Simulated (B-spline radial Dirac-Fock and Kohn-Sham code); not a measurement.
# Ds¹⁰⁺: scattering cross sections and density moments

System: Ds¹⁰⁺ in the configuration [Rn] 5f14 (predicted ground configuration).

Level of theory: configuration-average Dirac-Fock orbitals; a radial atomic solver.

* Sum of ⟨r⟩: 40.18 bohr
* Sum of ⟨r²⟩: 29.10 bohr²
* Sum of ⟨1/r⟩: 1117.9 per bohr
* Langevin diamagnetic susceptibility: -23.0 × 10⁻⁶ cm³/mol
* Lamb shielding (α²/3)Σ⟨1/r⟩: 19840 ppm

Coherent scattering is the Thomson cross section weighted by f₀², without anomalous dispersion; incoherent scattering is Klein-Nishina weighted by S. The Lamb formula is the non-relativistic shielding expression. Electron correlation is left out. A dash stands where the photon energy is too low for the impulse approximation behind that column.

```tsv
hν (keV)	coherent (b)	incoherent (b)	incoherent per electron (b)
1	6561	–	–
2	6304	1.555	0.0155
5	5018	6.296	0.0630
8.0478	3778	10.87	0.109
17.4793	1875	21.41	0.214
20	1619	23.51	0.235
30	982.3	29.48	0.295
200	50.23	36.25	0.362
```

Values without a named source are computed, but for edge energies of neutral atoms, which are taken from tables.
